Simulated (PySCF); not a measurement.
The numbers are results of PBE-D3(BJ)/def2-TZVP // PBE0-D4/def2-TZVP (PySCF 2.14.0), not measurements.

```python
import json, numpy as np
from pyscf import gto, dft
from fastk import lowrank_exchange
atoms = """
C     -2.223616     0.203322     0.429058
C     -1.270735    -0.414024    -0.255033
C     -0.162535     0.257359    -0.994850
C      1.223628    -0.141068    -0.486688
C      1.492724     0.313964     0.936861
H     -3.001348    -0.346666     0.946226
H     -2.260929     1.286814     0.491829
H     -1.268440    -1.503455    -0.287304
H     -0.234957    -0.005480    -2.057116
H     -0.282790     1.344229    -0.928932
H      1.978413     0.279825    -1.158486
H      1.329447    -1.230028    -0.553774
H      0.762372    -0.106957     1.631740
H      2.488497     0.012282     1.269264
H      1.430279     1.403170     1.017203
"""
def scf(charge, spin, dm0=None):
    mol = gto.M(atom=atoms, basis='def2-tzvp', ecp={}, charge=charge, spin=spin, verbose=4, max_memory=5040)
    mf = dft.KS(mol, xc='pbe').density_fit(auxbasis="def2-universal-jkfit")
    mf.disp = 'd3bj'
    mf.grids.level = 3
    mf.conv_tol = 1e-8
    mf.max_cycle = 60
    mf.kernel(dm0)
    if not mf.converged:
        mf = mf.newton().run(mf.mo_coeff, mf.mo_occ).undo_soscf()
    return mf
mf = scf(0, 0)
lowrank_exchange(mf)  # same exchange matrices as the stock routine, built faster for response steps
e, occ = np.ravel(mf.mo_energy), np.ravel(mf.mo_occ)
ev = 27.211386245988
occupied, empty = np.sort(e[occ > 0]) * ev, np.sort(e[occ == 0]) * ev
print("highest occupied levels (eV):", np.round(occupied[-6:], 3))
print("lowest empty levels (eV):", np.round(empty[:6], 3))
res = dict(converged=bool(mf.converged), energy=mf.e_tot, dispersion=float(mf.get_dispersion()) if mf.do_disp() else 0.0, nlc=bool(mf.do_nlc()), nao=mf.mol.nao, cycles=mf.cycles,
           occupied=occupied[-8:].tolist(), empty=empty[:8].tolist(), dipole=mf.dip_moment().tolist(), s2=float(mf.spin_square()[0]),
           mulliken=mf.mulliken_pop(verbose=3)[1].tolist(), meta_lowdin=mf.mulliken_meta(verbose=3)[1].tolist())
mf.grids = dft.gen_grid.Grids(mf.mol).set(level=1).build()  # coarser grid for the response steps
for singlet, n in ((True, 6), (False, 3)):
    td = mf.TDA(); td.singlet = singlet; td.nstates = n; td.conv_tol = 1e-4; td.kernel(); td.analyze(verbose=3)
    res["singlets" if singlet else "triplets"] = dict(e=(td.e * ev).tolist(), converged=np.ravel(td.converged).tolist(), f=td.oscillator_strength().tolist() if singlet else None)
json.dump(res, open("result.json", "w"))
```

Output (fastk is a local helper that only speeds up exchange builds; the second block of atomic charges is the meta-Löwdin one):

```
nuclear repulsion = 174.115538164857
number of shells = 95
number of NR pGTOs = 310
number of NR cGTOs = 215
basis = def2-tzvp
ecp = {}

******** <class 'pyscf.df.df_jk.DFRKS'> ********
method = DFRKS
initial guess = minao
damping factor = 0
level_shift factor = 0
DIIS = <class 'pyscf.scf.diis.CDIIS'>
diis_start_cycle = 1
diis_space = 8
diis_damp = 0
SCF conv_tol = 1e-08
SCF conv_tol_grad = None
SCF max_cycles = 60
direct_scf = False
XC library pyscf.dft.libxc version 7.1.2
    S. Lehtola, C. Steigemann, M. J. T. Oliveira, and M. A. L. Marques,  SoftwareX 7, 1–5 (2018)
XC functionals = pbe
    J. P. Perdew, K. Burke, and M. Ernzerhof,  Phys. Rev. Lett. 77, 3865 (1996)
    J. P. Perdew, K. Burke, and M. Ernzerhof,  Phys. Rev. Lett. 78, 1396 (1997)
    J. P. Perdew, K. Burke, and M. Ernzerhof,  Phys. Rev. Lett. 77, 3865 (1996)
    J. P. Perdew, K. Burke, and M. Ernzerhof,  Phys. Rev. Lett. 78, 1396 (1997)
radial grids:
    Treutler-Ahlrichs [JCP 102, 346 (1995); DOI:10.1063/1.469408] (M4) radial grids

becke partition: Becke, JCP 88, 2547 (1988); DOI:10.1063/1.454033
grids dens level: 3
symmetrized grids: False
small_rho_cutoff = 0
Initial guess from minao.
tot grids = 168672
Calc dispersion correction with DFTD3.
Parameters: xc=pbe, version=d3bj, atm=False
init E= -196.399794498939
  HOMO = -0.315647884527959  LUMO = -0.0988390744397343  gap/eV = 5.89967
cycle= 1 E= -196.221668310386  delta_E= 0.178  |g|= 0.613  |ddm|= 2.65
  HOMO = -0.131573199898416  LUMO = 0.0458821209614105  gap/eV = 4.82881
cycle= 2 E= -196.076887905088  delta_E= 0.145  |g|= 0.952  |ddm|= 1.52
  HOMO = -0.229471758107074  LUMO = -0.0254544667414862  gap/eV = 5.55159
cycle= 3 E= -196.32457939363  delta_E= -0.248  |g|= 0.0908  |ddm|=  1.1
  HOMO = -0.231047201148737  LUMO = -0.0254799806302977  gap/eV = 5.59377
cycle= 4 E= -196.325157838837  delta_E= -0.000578  |g|= 0.0769  |ddm|= 0.125
  HOMO = -0.229145460242183  LUMO = -0.0245888173693487  gap/eV = 5.56627
cycle= 5 E= -196.326628131486  delta_E= -0.00147  |g|= 0.02  |ddm|= 0.0594
  HOMO = -0.228682321691405  LUMO = -0.0241262797259019  gap/eV = 5.56625
cycle= 6 E= -196.326732480776  delta_E= -0.000104  |g|= 0.00439  |ddm|= 0.0194
  HOMO = -0.229034234619959  LUMO = -0.0244653770216949  gap/eV = 5.56660
cycle= 7 E= -196.326737154866  delta_E= -4.67e-06  |g|= 0.00102  |ddm|= 0.0039
  HOMO = -0.22898283193399  LUMO = -0.0244167413437069  gap/eV = 5.56653
cycle= 8 E= -196.32673742402  delta_E= -2.69e-07  |g|= 0.000191  |ddm|= 0.00127
  HOMO = -0.228994795564006  LUMO = -0.0244257092763931  gap/eV = 5.56661
cycle= 9 E= -196.326737434844  delta_E= -1.08e-08  |g|= 2.92e-05  |ddm|= 0.000324
  HOMO = -0.22899704046365  LUMO = -0.0244281947547016  gap/eV = 5.56660
cycle= 10 E= -196.326737435036  delta_E= -1.92e-10  |g|= 1.3e-05  |ddm|= 4.13e-05
  HOMO = -0.228994447350821  LUMO = -0.0244258463776887  gap/eV = 5.56660
Extra cycle  E= -196.326737434988  delta_E= 4.83e-11  |g|= 1.92e-05  |ddm|= 2.54e-05
converged SCF energy = -196.326737434988
highest occupied levels (eV): [-9.33  -8.413 -8.384 -7.94  -7.71  -6.231]
lowest empty levels (eV): [-0.665  0.667  1.18   1.55   1.607  2.27 ]
Calc dispersion correction with DFTD3.
Parameters: xc=pbe, version=d3bj, atm=False
Dipole moment(X, Y, Z, Debye):  0.37073, -0.06914, -0.23104
 ** Mulliken atomic charges  **
charge of    0C =     -0.25750
charge of    1C =     -0.12430
charge of    2C =     -0.11516
charge of    3C =     -0.17468
charge of    4C =     -0.35624
charge of    5H =      0.11244
charge of    6H =      0.10320
charge of    7H =      0.09186
charge of    8H =      0.10349
charge of    9H =      0.08608
charge of   10H =      0.09653
charge of   11H =      0.09078
charge of   12H =      0.12360
charge of   13H =      0.11679
charge of   14H =      0.10313
 ** Mulliken atomic charges  **
charge of    0C =     -0.28082
charge of    1C =     -0.09627
charge of    2C =     -0.20671
charge of    3C =     -0.19085
charge of    4C =     -0.35059
charge of    5H =      0.12182
charge of    6H =      0.11535
charge of    7H =      0.10926
charge of    8H =      0.11849
charge of    9H =      0.10602
charge of   10H =      0.10786
charge of   11H =      0.10340
charge of   12H =      0.11759
charge of   13H =      0.11536
charge of   14H =      0.11009
tot grids = 50624

******** <class 'pyscf.tdscf.rks.TDA'> for <class 'pyscf.df.df_jk.DFRKS'> ********
nstates = 6 singlet
deg_eia_thresh = 1.000e-03
wfnsym = None
conv_tol = 0.0001
eigh lindep = 1e-12
eigh level_shift = 0
eigh max_cycle = 100

Excitation energies (eV)
[6.87280364 7.13865442 7.32178851 7.34974253 7.43224098 7.8241338 ]

** Singlet excitation energies and oscillator strengths **
Excited State   1:      6.87280 eV    180.40 nm  f=0.0701
Excited State   2:      7.13865 eV    173.68 nm  f=0.0006
Excited State   3:      7.32179 eV    169.34 nm  f=0.1622
Excited State   4:      7.34974 eV    168.69 nm  f=0.0653
Excited State   5:      7.43224 eV    166.82 nm  f=0.0010
Excited State   6:      7.82413 eV    158.46 nm  f=0.0002

******** <class 'pyscf.tdscf.rks.TDA'> for <class 'pyscf.df.df_jk.DFRKS'> ********
nstates = 3 triplet
deg_eia_thresh = 1.000e-03
wfnsym = None
conv_tol = 0.0001
eigh lindep = 1e-12
eigh level_shift = 0
eigh max_cycle = 100

Excitation energies (eV)
[4.53003808 6.81686712 6.86096237]

** Triplet excitation energies and oscillator strengths **
Excited State   1:      4.53004 eV    273.69 nm  f=0.0000
Excited State   2:      6.81687 eV    181.88 nm  f=0.0000
Excited State   3:      6.86096 eV    180.71 nm  f=0.0000
```

Cost: about 60 core-seconds (a rough figure).
